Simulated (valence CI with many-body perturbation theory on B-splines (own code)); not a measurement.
The numbers below are computed, except where a source is named.
# Rg LXXII: what the settings do

Level of theory: relativistic CI+MBPT: four valence electrons over a frozen Dirac-Fock core [Kr], radial functions for each j: 6 s, 6 p, 5 d, 5 f, 1 g, with the one-electron correlation potential Σ1, the two-electron term Σ2, the three-electron term Σ3, Breit, model QED; selected CI, second order for the rest, scaled by the run's own slope (own B-spline code, finite nucleus).

The last digits are not significant, and no measured levels were compared; by estimate large intervals hold to a few tenths of a per cent, small ones and those within an open d or f shell to about a per cent. The list stops below the first excitations out of the core. Only levels of the ground parity were solved; by the run's estimate the other parity begins above the list, which can be wrong where configurations are misplaced. The start configuration was taken from a lighter ion of the sequence.

The reference run has the lowest level (4d3/2^4) J=0 and an ionisation energy of 5445.41 eV. Its largest variational space holds 7051 state functions.

Levels are named by their leading jj configuration (3d3/2^4 stands for four electrons in 3d with j = 3/2), which in mixed levels can hold well under half, so a name can repeat and another be missing.

Changed runs:
A. correlating orbitals by l 3 3 3 3 1 → 4 4 3 0 0
B. natural orbitals for correlation on → off
C. orbitals per symmetry with explicit Σ2 and valence Breit (the others get mean screening factors) 5 → 1; Breit term on → off
D. start configuration 4d4 → 4d5 (bad on purpose)

Excitation energies of the reference run in cm⁻¹, and shifts in cm⁻¹:

| Level | Reference | A | B | C |
| --- | --- | --- | --- | --- |
| (4d3/2^3 4d5/2) J=1 | 1170330 | -496 | -542 | +17928 |
| (4d3/2^3 4d5/2) J=4 | 1239970 | +51 | -374 | +23616 |
| (4d3/2^3 4d5/2) J=2 | 1263310 | +526 | -119 | +20312 |
| (4d3/2^3 4d5/2) J=3 | 1278490 | +519 | -126 | +20805 |
| Ionisation energy (eV) | 5445.41 | -0.18 | -0.21 | +6.45 |

Run D: It gave no result: the electrons of core and valence do not add up to the charge. The program said: "core and valence hold 41 electrons, the ion has 40".

Time and hardware: 4 of the runs behind this took 25 to 36 s of wall time each, on one thread of Arm Neoverse V1. The hosts were shared with other jobs.
